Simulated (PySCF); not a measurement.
Substituent effects on chemical shifts

Parent skeleton `[SH:1][c:2]1[cH:3][cH:4][cH:5][cH:6][cH:7]1`; one hydrogen on atom 3 is replaced by X. Hydrogens on one atom are averaged.

Method: shieldings: GIAO PBE0/pcSseg-1, GFN2-xTB geometry, in PySCF 2.14 (a single conformation, fast rotation and ring inversion assumed for equivalent nuclei, non-relativistic Hamiltonian, isolated molecule).

Scale: 33S vs CS2; TMS for 13C, 1H (reference shieldings calculated alike).

Parent (X = H): S1 0.2, C2 143.1, C3 130.9, C4 134.6, C5 128.8, C6 134.6, C7 130.9, H(S1) 3.60, H(C4) 7.46 ppm. Effects are Δδ = δ(X) − δ(H), positive for deshielding.

(1) Order these by the shift of H(C4), most shielded first.
A. X = OSiH3
B. X = NHCH3
C. X = CHO

(2) Order these by the shift of H(S1), most shielded first.
A. X = OSiH3
B. X = CHO
C. X = NHCH3

(3) Order these by the shift of S1, most shielded first.
A. X = OSiH3
B. X = NHCH3
C. X = CHO

## Answers

(1) B (-0.91 ppm), A (-0.65 ppm), C (+0.19 ppm).

(2) C (-0.16 ppm), A (+1.51 ppm), B (+7.88 ppm).

(3) A (-75.4 ppm), C (-46.1 ppm), B (-29.9 ppm).

Cost: 4 timed runs behind this (PBE0/pcSseg-1 NMR shielding; inputs of 13 to 18 atoms) needed 28 to 57 s of wall time each, on one thread of Arm Neoverse N1 or Intel Xeon Platinum 8488C (where recorded). Some hosts were shared, so the times are rough.
